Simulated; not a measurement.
Reactions of CH$_{5}$AlO$_{2}$Si, SMILES `O=[CH][Al]([OH])[SiH3]`.

Computed with an electronic-structure code on PBE0-D4/def2-TZVP structures; ΔE is electronic, products minus reactants. CCSD(T)/CBS adds triple-zeta CCSD(T) − MP2 to the extrapolated MP2 energy (def2 sets, frozen cores). This one scheme is used for every species. For Ge outer-core shells are correlated without core-valence functions, which leaves a few kJ/mol of doubt a bond. Scalar relativity is left out up to krypton. One conformer a species, not always the lowest.

| reaction | CCSD/CBS(def2) (kJ/mol) |
| --- | --- |
| `O=[CH][Al]([OH])[SiH3]` + `COCOC` → `C[O][Al]([OH])[SiH3]` + `COCC=O` | -185 |
| `O=[CH][Al]([OH])[SiH3]` → `[OH][Al]1[O]C[SiH2]1` | -142 |
| `O=[CH][Al]([OH])[SiH3]` + `OCS` → `[OH][Al]([OH])[SiH3]` + `O=CCS` | -243 |
| `O=[CH][Al]([OH])[SiH3]` + `[CH3][AlH][SH]` → `[CH3][AlH][S][SiH3]` + `O=[CH][AlH][OH]` | -54 |
| `O=[CH][Al]([OH])[SiH3]` + H₂O → `[OH][Al]([OH])[SiH3]` + `C=O` | -160 |
| `O=[CH][Al]([OH])[SiH3]` + H₂ → `[OH][AlH][SiH3]` + `C=O` | -39 |
| `O=[CH][Al]([OH])[SiH3]` + `N[SiH](O)S` → `O=[CH][AlH][OH]` + `N[SiH](O)S[SiH3]` | -56 |
| `O=[CH][Al]([OH])[SiH3]` + `CC(=N)Cl` → `C/C(Cl)=N\[SiH3]` + `O=[CH][AlH][OH]` | -24 |
| `O=[CH][Al]([OH])[SiH3]` + `[OH][GeH3]` → `[SiH3][O][GeH3]` + `O=[CH][AlH][OH]` | -98 |
| `O=[CH][Al]([OH])[SiH3]` + NH₃ → `[NH2][Al]([OH])[SiH3]` + `C=O` | -114 |

(1) Give the CCSD(T)/CBS values in the same order. (Best estimate.)

Largest T1 diagnostic: 0.016, for `O=[CH][Al]([OH])[SiH3]`.

## Answers

(1) The program gave: -182, -143, -243, -54, -157, -33, -56, -23, -94, -111 kJ/mol.

Wall times of runs on species here (2 to 13 atoms): PBE0-D4/def2-TZVP relaxation (23 runs), 0.15 s to 1.8 min each; PBE0-D4/def2-TZVP vibrational analysis (21 runs), 0.15 s to 2.8 min each. They ran on 2 to 4 threads of various AMD EPYC, Arm Neoverse and Intel Xeon processors (where recorded). Some hosts were shared, and the program was a development build.
